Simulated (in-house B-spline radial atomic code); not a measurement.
## RPA and G0W0 on LC-wPBE: Po VII (Po6+)

Configuration [Xe] 4f14 5d10, mean-field start LC-wPBE. Computed with a B-spline radial code for spherical atoms: all electrons, scalar-relativistic (spin-free one-electron X2C), finite nucleus, each spin shell either full or empty, empty states to l = 9 with an (l + 1/2)⁻⁴ tail; G0W0 by contour deformation at full frequency.

Without the two-electron picture change, the correlation of inner shells comes somewhat too large for so heavy an element.

Command:
```bash
python run_gw.py task.json out
```
Settings (radii: box in bohr, nucleus in fm):
```
Z                        84
electrons                78
configuration            [Xe] 4f14 5d10
hamiltonian              x2c
method                   lc_wpbe
lmax                     9
rms_radius               5.5628
spin_polarised           False
box_radius               9.29
intervals                66
```

Run time, properties included: 7.4 s on 1 thread of Arm Neoverse N1 (shared host).

Energies (hartree):

```tsv
term	value
mean-field total	-22189.81097
Hartree-Fock functional on these orbitals	-22183.92790
direct second order	-7.8489
second-order exchange	1.9484
SOSEX correction	1.8552
```

**Question.** What is the RPA correlation energy, and what remains with SOSEX?

**Answer.** RPA gives -7.0251 hartree (-2.45 eV per electron); RPA + SOSEX gives -5.1698, and the second-order doubles -5.9006 hartree (no singles). SOSEX takes back 26 % of the RPA value.

Quasi-particle levels (eV):

```
level  occupied  mean field  Σx - vxc     Σc  QP weight     G0W0
   5d       yes     -106.34     -4.34      ?          ?        ?
   4f       yes     -248.60    -23.13   8.77      0.892  -262.96
   6s        no      -72.54      3.64  -2.42      0.981   -71.32
```

G0W0 = mean field + (Σx - vxc) + Σc, with Σc (partial-wave tail included) taken at the quasi-particle energy. Only the outer levels were computed. Levels of low weight are left out.

**Question.** Where does G0W0 put 5d?

**Answer.** At -111.18 eV, with Σc = -0.51 eV and a quasi-particle weight of 0.970. The tabulated removal energy is 108 ± 2 eV (NIST, tabulated theory); the calculation leaves out spin-orbit coupling, Breit and QED terms, and what these don't explain is the method's own error.
